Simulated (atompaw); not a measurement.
Scattering properties, PAW (atompaw) potential for Co (Z = 27)

| Property | Result |
| --- | --- |
| Element | Co |
| Generator | atompaw 4.2.0.5 |
| Type | PAW |
| Functional | LDA (PW92) |
| Relativity | scalar-relativistic |
| Frozen core | [Ar] |
| Valence charge | 9 |
| Reference configuration | 3d7 4s2 4p0 |
| Partial waves | 4s (bound): rc 2.20 bohr; 4s channel at 0.4 Ry: rc 3.00 bohr; 4p (bound, empty): rc 3.00 bohr; 4p channel at 3.4 Ry: rc 3.00 bohr; 3d (bound): rc 1.40 bohr; 3d channel at -0.15 Ry: rc 1.40 bohr |
| Local potential | troulliermartins scheme with l = 3 at 1 Ry, radius 2.30 bohr |
| Core correction | smooth core density matched at 2.05 bohr |
| Augmentation charge | besselshape compensation charge, radius 2.30 bohr; PAW radius 3.00 bohr; waves and projectors: custom rrkj gramschmidtortho |

The phase is arctan(r·u′/u) with u = r·R(r), unwrapped; energies in Ry, scanned from -3 to 5 Ry. A pole is an energy at which the radial function vanishes at the test radius. The pseudo phase is shifted by a multiple of π to meet the all-electron one at the reference energy, and phase errors are pseudo minus all-electron; the curves can meet again beyond the range given. Levels narrower than the energy grid can be missing from the lists of poles.

**Question.** For each channel, where are the poles, and over which energies does the pseudopotential scatter like the atom?

**Answer.**

| channel | radius (bohr) | reference energy (Ry) | poles, all-electron | poles, pseudo | unbroken range about the reference energy with phases within 0.05 rad | phase error 1 Ry above the reference energy (rad) |
| --- | --- | --- | --- | --- | --- | --- |
| s | 3.02 | -0.42 | 0.49 | 0.49, 1.02 | below 1.0 | -0.000 |
| p | 3.02 | -0.10 | 1.31 | 1.30 | the whole range | -0.002 |
| d | 3.02 | -0.62 | -0.57, 2.81 | -0.57, 2.83 | below 4.7 | +0.000 |

Phases in the p channel:

```json
{"E (Ry)": "-3.00", "all-electron": "1.367", "pseudo": "1.366"}
{"E (Ry)": "-2.76", "all-electron": "1.357", "pseudo": "1.355"}
{"E (Ry)": "-2.52", "all-electron": "1.345", "pseudo": "1.344"}
{"E (Ry)": "-2.28", "all-electron": "1.331", "pseudo": "1.330"}
{"E (Ry)": "-2.04", "all-electron": "1.314", "pseudo": "1.313"}
{"E (Ry)": "-1.80", "all-electron": "1.294", "pseudo": "1.292"}
{"E (Ry)": "-1.56", "all-electron": "1.267", "pseudo": "1.266"}
{"E (Ry)": "-1.32", "all-electron": "1.233", "pseudo": "1.232"}
{"E (Ry)": "-1.08", "all-electron": "1.184", "pseudo": "1.183"}
{"E (Ry)": "-0.84", "all-electron": "1.111", "pseudo": "1.110"}
{"E (Ry)": "-0.60", "all-electron": "0.989", "pseudo": "0.988"}
{"E (Ry)": "-0.36", "all-electron": "0.749", "pseudo": "0.748"}
{"E (Ry)": "-0.12", "all-electron": "0.202", "pseudo": "0.202"}
{"E (Ry)": "0.12", "all-electron": "-0.630", "pseudo": "-0.631"}
{"E (Ry)": "0.36", "all-electron": "-1.113", "pseudo": "-1.115"}
{"E (Ry)": "0.60", "all-electron": "-1.329", "pseudo": "-1.331"}
{"E (Ry)": "0.84", "all-electron": "-1.445", "pseudo": "-1.447"}
{"E (Ry)": "1.08", "all-electron": "-1.519", "pseudo": "-1.521"}
{"E (Ry)": "1.32", "all-electron": "-1.573", "pseudo": "-1.575"}
{"E (Ry)": "1.56", "all-electron": "-1.617", "pseudo": "-1.619"}
{"E (Ry)": "1.80", "all-electron": "-1.656", "pseudo": "-1.658"}
{"E (Ry)": "2.04", "all-electron": "-1.695", "pseudo": "-1.697"}
{"E (Ry)": "2.28", "all-electron": "-1.736", "pseudo": "-1.739"}
{"E (Ry)": "2.52", "all-electron": "-1.785", "pseudo": "-1.787"}
{"E (Ry)": "2.76", "all-electron": "-1.849", "pseudo": "-1.850"}
{"E (Ry)": "3.00", "all-electron": "-1.940", "pseudo": "-1.942"}
{"E (Ry)": "3.24", "all-electron": "-2.092", "pseudo": "-2.093"}
{"E (Ry)": "3.48", "all-electron": "-2.390", "pseudo": "-2.390"}
{"E (Ry)": "3.72", "all-electron": "-3.013", "pseudo": "-3.022"}
{"E (Ry)": "3.96", "all-electron": "-3.753", "pseudo": "-3.775"}
{"E (Ry)": "4.20", "all-electron": "-4.150", "pseudo": "-4.172"}
{"E (Ry)": "4.44", "all-electron": "-4.339", "pseudo": "-4.361"}
{"E (Ry)": "4.68", "all-electron": "-4.445", "pseudo": "-4.467"}
{"E (Ry)": "4.92", "all-electron": "-4.512", "pseudo": "-4.535"}
```

The atompaw run behind this took 5.1 s of wall time on one thread (processor not recorded).
